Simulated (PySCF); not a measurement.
A mixed set of molecules.

All values: PBE0/def2-SVPD (PySCF) at GFN2-xTB geometries, gas phase, one conformer each. Core orbitals are frozen in the response; Δα² is half the sum of the squared differences of the principal polarisabilities.

Problem. Rank by HOMO energy, highest first.
A. `COC1=[N+]([O-])C=CC(F)=C1`
B. `COCCC1=NC=NS1`
C. `C=C(C)C(=C)CO`
D. `O=C(C1C=CCCC=1)N`
E. `C1CC[C@H]2O[C@H]2C1`
F. `CCC(=O)O[SiH2]C#N`

Solution. A (-6.21 eV), D (-6.53 eV), C (-6.85 eV), B (-7.55 eV), E (-7.68 eV), F (-8.65 eV).

Problem. Rank by HOMO–LUMO gap, highest first.
A. `OC1=CSN=C1`
B. `COc1cc(F)cc[n+]1[O-]`
C. `NC(=O)C1=CCCC=C1`
D. `COC1=CCCC1`
E. `C1CC[C@H]2O[C@H]2C1`
F. `COCCc1ncns1`

Solution. E (8.44 eV), D (7.00 eV), F (6.55 eV), A (6.00 eV), C (5.20 eV), B (4.96 eV).

Problem. Rank by mean static polarisability, highest first.
A. `COCCC1=NC=NS1`
B. `N[SiH]1CC=CC1`
C. `Oc1csnc1`
D. `C/C=C(\F)C(=O)OCC#N`
E. `C1CC[C@H]2O[C@H]2C1`
F. `c1[n+](c(cc(F)c1)OC)[O-]`

Solution. A (13.82 Å³), F (13.30 Å³), D (12.65 Å³), B (11.45 Å³), E (10.18 Å³), C (9.06 Å³).

All values together:

```json
{"SMILES": "Oc1cnsc1", "formula": "C3H3NOS", "μ (D)": "3.20", "HOMO (eV)": "-6.96", "LUMO (eV)": "-0.97", "α (Å³)": "9.06", "Δα (Å³)": "4.94", "electrons": "52", "α per electron (Å³)": "0.174"}
{"SMILES": "COCCc1ncns1", "formula": "C5H8N2OS", "μ (D)": "3.78", "HOMO (eV)": "-7.55", "LUMO (eV)": "-1.00", "α (Å³)": "13.82", "Δα (Å³)": "6.40", "electrons": "76", "α per electron (Å³)": "0.182"}
{"SMILES": "CCC(=O)O[SiH2]C#N", "formula": "C4H7NO2Si", "μ (D)": "4.54", "HOMO (eV)": "-8.65", "LUMO (eV)": "-1.12", "α (Å³)": "11.91", "Δα (Å³)": "3.12", "electrons": "68", "α per electron (Å³)": "0.175"}
{"SMILES": "C=C(C)C(=C)CO", "formula": "C6H10O", "μ (D)": "1.62", "HOMO (eV)": "-6.85", "LUMO (eV)": "-0.92", "α (Å³)": "11.85", "Δα (Å³)": "5.70", "electrons": "54", "α per electron (Å³)": "0.219"}
{"SMILES": "C1CC[C@H]2O[C@H]2C1", "formula": "C6H10O", "μ (D)": "1.91", "HOMO (eV)": "-7.68", "LUMO (eV)": "0.76", "α (Å³)": "10.18", "Δα (Å³)": "1.83", "electrons": "54", "α per electron (Å³)": "0.189"}
{"SMILES": "N[SiH]1CC=CC1", "formula": "C4H9NSi", "μ (D)": "1.09", "HOMO (eV)": "-6.95", "LUMO (eV)": "0.56", "α (Å³)": "11.45", "Δα (Å³)": "2.95", "electrons": "54", "α per electron (Å³)": "0.212"}
{"SMILES": "CCc1nsnc1CO", "formula": "C5H8N2OS", "μ (D)": "2.01", "HOMO (eV)": "-7.57", "LUMO (eV)": "-1.57", "α (Å³)": "13.87", "Δα (Å³)": "6.05", "electrons": "76", "α per electron (Å³)": "0.183"}
{"SMILES": "C/C=C(\\F)C(=O)OCC#N", "formula": "C6H6FNO2", "μ (D)": "3.98", "HOMO (eV)": "-8.02", "LUMO (eV)": "-1.80", "α (Å³)": "12.65", "Δα (Å³)": "7.23", "electrons": "74", "α per electron (Å³)": "0.171"}
{"SMILES": "NC(=O)C1=CCCC=C1", "formula": "C7H9NO", "μ (D)": "3.89", "HOMO (eV)": "-6.53", "LUMO (eV)": "-1.33", "α (Å³)": "13.57", "Δα (Å³)": "6.72", "electrons": "66", "α per electron (Å³)": "0.206"}
{"SMILES": "COc1cc(F)cc[n+]1[O-]", "formula": "C6H6FNO2", "μ (D)": "1.12", "HOMO (eV)": "-6.21", "LUMO (eV)": "-1.25", "α (Å³)": "13.30", "Δα (Å³)": "9.18", "electrons": "74", "α per electron (Å³)": "0.180"}
{"SMILES": "COC1=CCCC1", "formula": "C6H10O", "μ (D)": "0.80", "HOMO (eV)": "-6.20", "LUMO (eV)": "0.81", "α (Å³)": "10.92", "Δα (Å³)": "3.77", "electrons": "54", "α per electron (Å³)": "0.202"}
{"SMILES": "CNc1cccc(O)c1", "formula": "C7H9NO", "μ (D)": "3.06", "HOMO (eV)": "-5.68", "LUMO (eV)": "0.15", "α (Å³)": "14.30", "Δα (Å³)": "8.75", "electrons": "66", "α per electron (Å³)": "0.217"}
```

Conformers: `[OH:1][c:2]1[cH:3][n:4][s:5][cH:6]1` with H–O1–C2–C3 180°; `[CH3:1][O:2][CH2:3][CH2:4][c:5]1[n:6][cH:7][n:8][s:9]1` with C1–O2–C3–C4 171°, O2–C3–C4–C5 -60°, C3–C4–C5–N6 -145°; `[CH3:1][CH2:2][C:3](=[O:4])[O:5][SiH2:6][C:7]#[N:8]` with C1–C2–C3–O4 -1°, C2–C3–O5–Si6 -179°, C3–O5–Si6–C7 67°; `[CH2:1]=[C:2]([CH3:3])[C:4](=[CH2:5])[CH2:6][OH:7]` with C1–C2–C4–C5 177°, C2–C4–C6–O7 63°, C4–C6–O7–H 54°; `[CH2:1]1[CH2:2][CH2:3][C@H:4]2[O:5][C@H:6]2[CH2:7]1` with C7–C1–C2–C3 -68°, C1–C2–C3–C4 49°, C2–C3–C4–O5 -84°, C3–C4–O5–C6 112°; `[NH2:1][SiH:2]1[CH2:3][CH:4]=[CH:5][CH2:6]1` with H–N1–Si2–C3 -77° and 61°; `[CH3:1][CH2:2][c:3]1[n:4][s:5][n:6][c:7]1[CH2:8][OH:9]` with C1–C2–C3–N4 95°, N6–C7–C8–O9 -19°, C7–C8–O9–H 29°; `[CH3:1]/[CH:2]=[C:3](\[F:4])[C:5](=[O:6])[O:7][CH2:8][C:9]#[N:10]` with C2–C3–C5–O6 2°, C3–C5–O7–C8 179°, C5–O7–C8–C9 -86°; `[NH2:1][C:2](=[O:3])[C:4]1=[CH:5][CH2:6][CH2:7][CH:8]=[CH:9]1` with H–N1–C2–O3 4° and 170°, N1–C2–C4–C5 157°, C4–C5–C6–C7 31°, C5–C6–C7–C8 -45°, C6–C7–C8–C9 33°, C2–C4–C9–C8 165°; `[CH3:1][O:2][c:3]1[cH:4][c:5]([F:6])[cH:7][cH:8][n+:9]1[O-:10]` with C1–O2–C3–C4 180°; `[CH3:1][O:2][C:3]1=[CH:4][CH2:5][CH2:6][CH2:7]1` with C1–O2–C3–C4 -1°, C3–C4–C5–C6 -13°, C4–C5–C6–C7 21°, C5–C6–C7–C3 -21°, O2–C3–C7–C6 -167°; `[CH3:1][NH:2][c:3]1[cH:4][cH:5][cH:6][c:7]([OH:8])[cH:9]1` with C1–N2–C3–C4 166°, C6–C7–O8–H 179°.

Problem. How closely does the mean polarisability follow the number of electrons in this set?

Solution. The correlation coefficient is 0.81; α per electron runs from 0.171 to 0.219 Å³.

Cost: 12 timed runs behind this (TDDFT PBE0/def2-SVPD; inputs of 9 to 18 atoms) needed 9.4 s to 3.4 min of wall time each (median 55 s), on one thread of various Arm Neoverse and Intel Xeon processors (where recorded). Some hosts were shared, so the times are rough.
